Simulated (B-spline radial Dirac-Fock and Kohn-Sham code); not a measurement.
# Electron momentum distribution of Lr⁸⁹⁺: Compton profiles

System: Lr⁸⁹⁺, [Ne] 3s2 3p2.

Calculated with a radial finite-basis atomic code, using the impulse approximation on Dirac-Fock orbitals of the configuration average with a finite nucleus. pz is in atomic units of momentum; subshell profiles are per electron, for a selection of subshells; open shells are spread over both j values by their weights.

| pz | J total | J 2s1/2 | J 2p1/2 | J 3p1/2 | J 3p3/2 |
| --- | --- | --- | --- | --- | --- |
| 0 | 0.2753 | 0.0220 | 0.0104 | 0.0261 | 0.0294 |
| 0.93 | 0.2744 | 0.0219 | 0.0104 | 0.0261 | 0.0294 |
| 1.3 | 0.2736 | 0.0219 | 0.0104 | 0.0261 | 0.0294 |
| 2 | 0.2713 | 0.0218 | 0.0104 | 0.0260 | 0.0294 |
| 2.8 | 0.2677 | 0.0216 | 0.0104 | 0.0260 | 0.0293 |
| 4.1 | 0.2594 | 0.0212 | 0.0104 | 0.0259 | 0.0291 |
| 6 | 0.2431 | 0.0204 | 0.0104 | 0.0254 | 0.0283 |
| 8.7 | 0.2147 | 0.0188 | 0.0103 | 0.0238 | 0.0255 |
| 13 | 0.1689 | 0.0156 | 0.0102 | 0.0185 | 0.0177 |
| 18 | 0.1288 | 0.0116 | 0.00981 | 0.0108 | 0.00848 |
| 26 | 0.09063 | 0.00606 | 0.00861 | 0.00304 | 0.00219 |
| 38 | 0.05382 | 0.00180 | 0.00609 | 0.00110 | 0.00161 |
| 56 | 0.02407 | 0.000549 | 0.00295 | 0.000894 | 0.000830 |
| 81 | 0.01004 | 0.000499 | 0.00100 | 0.000354 | 0.000190 |
| 120 | 0.003728 | 0.000292 | 0.000230 | 8.08e-05 | 2.34e-05 |

J(0) = 0.2753. The 3s1/2 subshell gives the largest part, 32 %.

Mean momentum ⟨p⟩ by subshell (a.u.): 1s1/2 142, 2s1/2 50.7, 2p1/2 64.8, 2p3/2 48.0, 3s1/2 26.5, 3p1/2 31.2, 3p3/2 26.3.
